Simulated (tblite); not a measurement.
C5H8O2S.
Geometry (GFN2-xTB, Å), atoms numbered from 1 in this order:
```
atom  x, y, z in Å
C1     3.1066   -0.9482    0.7667
C2     2.2671   -0.2161    0.0410
C3     0.8431   -0.4598    0.0063
C4    -0.0347    0.2300   -0.7110
S5    -1.7630   -0.2125   -0.6420
C6    -2.5026    1.1575    0.2971
O7    -1.9061   -1.4177    0.1287
O8    -2.3021   -0.1880   -1.9747
H9     4.1654   -0.7558    0.7797
H10    2.7573   -1.7699    1.3701
H11    2.6310    0.6030   -0.5649
H12    0.4609   -1.2736    0.6096
H13    0.2005    1.0417   -1.3760
H14   -2.0151    1.1990    1.2623
H15   -3.5586    0.9478    0.4130
H16   -2.3573    2.0716   -0.2633
```

Method: GFN2-xTB as coded in tblite; computed harmonic values from a numerical Hessian at the method's own geometry, unscaled. This tight-binding method is rough: wavenumbers can miss measured ones by several per cent, in bad cases by 10 to 20. One conformer, not necessarily the lowest.

Harmonic wavenumbers (cm⁻¹): 41.0, 106.0, 124.0, 131.0, 142.5, 254.8, 276.7, 288.0, 335.0, 439.8, 471.7, 487.5, 607.0, 691.7, 746.3, 770.4, 852.8, 856.8, 900.3, 943.6, 983.4, 1033.4, 1082.0, 1121.2, 1180.7, 1242.7, 1260.9, 1265.6, 1284.6, 1399.5, 1423.3, 1434.9, 1650.6, 1658.7, 3057.6, 3065.3, 3070.0, 3082.7, 3089.4, 3104.7, 3117.2, 3138.0.

A = 4128, B = 839.0, C = 832.4 MHz; mass 132.025 u (most abundant isotopes); point group C1, symmetry number 1.

Q: Zero-point energy?

A: Half the sum of the wavenumbers: 26107 cm⁻¹ = 312.31 kJ/mol.

Q: What is S at 500 K and 1 bar for an ideal gas of classical rigid rotors and harmonic oscillators?

A: Translation 180.50, rotation 128.21, vibration 193.74: S = 502.4 J/(mol K).

Q: And Cp and H(500 K) − H(0)?

A: Cp = 214.24 J/(mol K), of which vibrations give 180.98 (their classical limit is 42 R = 349.2); H(500 K) − H(0) = 65.63 kJ/mol without the zero-point energy, 49.00 from vibrations.

Q: Blend soft modes into free rotors: weight 1/[1 + (100 cm⁻¹/ν̃)⁴] for the oscillator and the rest for a rotor with moment μB/(μ + B), μ = h/(8π²ν), B = 10⁻⁴⁴ kg m². What vibrational entropy results?

A: 181.11 J/(mol K) in place of 193.74, which changes −T·S at 500 K by +6.31 kJ/mol.

Q: How do the functions run with temperature in this model?

A: 
```csv
T (K),S (J/(mol K)),Cp (J/(mol K)),H − H(0) (kJ/mol),G − H(0) (kJ/mol),ln q(vib)
150,324.5,97.7,9.77,-38.90,2.88
250,383.0,134.5,21.38,-74.37,5.42
298.15,408.2,152.0,28.28,-93.42,6.62
400,457.8,186.3,45.55,-137.56,9.12
600,543.6,236.8,88.22,-237.93,13.83
900,649.3,283.7,166.92,-417.45,20.31
```

q(vib) and H(0) count from the zero-point level.

Q: Which modes carry the vibrational entropy at 500 K?

A: 41.0 cm⁻¹: 26.09; 106.0 cm⁻¹: 18.22; 124.0 cm⁻¹: 16.93; 131.0 cm⁻¹: 16.48; 142.5 cm⁻¹: 15.78; 254.8 cm⁻¹: 11.08 J/(mol K); the other 36 give 89.16 together.

Q: What must be added to the electronic energy to get the Gibbs energy at 500 K and 1 bar?

A: ZPE + [H(500 K) − H(0)] − T·S = 312.31 + 65.63 − 251.22 = 126.72 kJ/mol.

Hindered rotation and anharmonicity are outside this model. Other conformers, if any are populated, would add a mixing term that is left out. The structure is chiral; the term R ln 2 for an equal mix with its mirror image is left out.

The GFN2-xTB harmonic vibrations run behind this (16 atoms in its input) needed 0.42 s of wall time on one thread of Arm Neoverse V2. The host was shared with other jobs.
